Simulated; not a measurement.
Task: Isoelectronic series with 50 electrons, each ion in its NIST ground configuration. All-electron calculation, scalar-relativistic Kohn-Sham, r2SCAN, spin-polarised, spherical densities, finite nucleus; open shells are filled with parallel spins first (spin-orbit coupling, left out, can overturn this in heavy ions); meta-GGA in the generalised Kohn-Sham scheme; Fermi nuclear charge, rms radius of each element as measured or else 0.836 A^(1/3) + 0.57 fm. Program: a radial shooting solver on a logarithmic mesh with Libxc functionals. Total energies (hartree) and orbital eigenvalues (hartree) (* marks an orbital that is empty in some or all of the ions):

ion,configuration,E (hartree),5s up*,4f down*,4f up,4d down,4d up
Re25+,[Kr] 4d10 4f4,-16416.0491,-24.30777,-27.74458,-28.08879,-35.88911,-36.19255
Os26+,[Kr] 4d10 4f4,-16947.2992,-25.90225,-29.79186,-30.14594,-38.18098,-38.49120
Ir27+,[Kr] 4d10 4f4,-17488.6864,-27.54685,-31.90375,-32.26768,-40.53856,-40.85550
Pt28+,[Kr] 4d10 4f4,-18040.2331,-29.24184,-34.08009,-34.45385,-42.96181,-43.28542
Au29+,[Kr] 4d10 4f4,-18602.0971,-30.98766,-36.32071,-36.70429,-45.45070,-45.78094
Hg30+,[Kr] 4d10 4f4,-19174.3529,-32.78465,-38.62549,-39.01886,-48.00522,-48.34205
Tl31+,[Kr] 4d10 4f4,-19757.1633,-34.63332,-40.99429,-41.39744,-50.62536,-50.96874
Pb32+,[Kr] 4d10 4f4,-20350.6057,-36.53405,-43.42702,-43.83993,-53.31114,-53.66103
Bi33+,[Kr] 4d10 4f4,-20954.8360,-38.48736,-45.92358,-46.34622,-56.06256,-56.41895
Po34+,[Kr] 4d10 4f4,-21569.9332,-40.49369,-48.48388,-48.91625,-58.87966,-59.24252
At35+,[Kr] 4d10 4f4,-22196.2159,-42.55385,-51.10783,-51.54991,-61.76246,-62.13177
Rn36+,[Kr] 4d10 4f4,-22833.2726,-44.66750,-53.79542,-54.24720,-64.71107,-65.08681
Fr37+,[Kr] 4d10 4f4,-23482.0071,-46.83647,-56.54651,-57.00798,-67.72543,-68.10759
Ra38+,[Kr] 4d10 4f4,-24142.1718,-49.06070,-59.36109,-59.83224,-70.80565,-71.19422
Ac39+,[Kr] 4d10 4f4,-24814.2364,-51.34139,-62.23909,-62.71989,-73.95176,-74.34673
Th40+,[Kr] 4d10 4f4,-25497.5600,-53.67779,-65.18054,-65.67100,-77.16393,-77.56529
Pa41+,[Kr] 4d10 4f4,-26193.6026,-56.07290,-68.18528,-68.68537,-80.44205,-80.84979
U42+,[Kr] 4d10 4f4,-26900.8334,-58.52435,-71.25345,-71.76318,-83.78644,-84.20057
Pu44+,[Kr] 4d10 4f4,-28353.6611,-63.60681,-77.57957,-78.10853,-90.67379,-91.10066
Am45+,[Kr] 4d10 4f4,-29099.1578,-66.23858,-80.83753,-81.37609,-94.21699,-94.65023

Estimate the row of Np43+ ([Kr] 4d10 4f4).

Result: E (hartree) -27621.6082; 5s up* -61.03693; 4f down* -74.38480; 4f up -74.90414; 4d down -87.19688; 4d up -87.61737.

Run times: 21 timed runs behind this took 0.17 to 2.8 s of wall time each (median 0.17 s), on one thread of Arm Neoverse V2. The hosts were shared, so the times are rough.
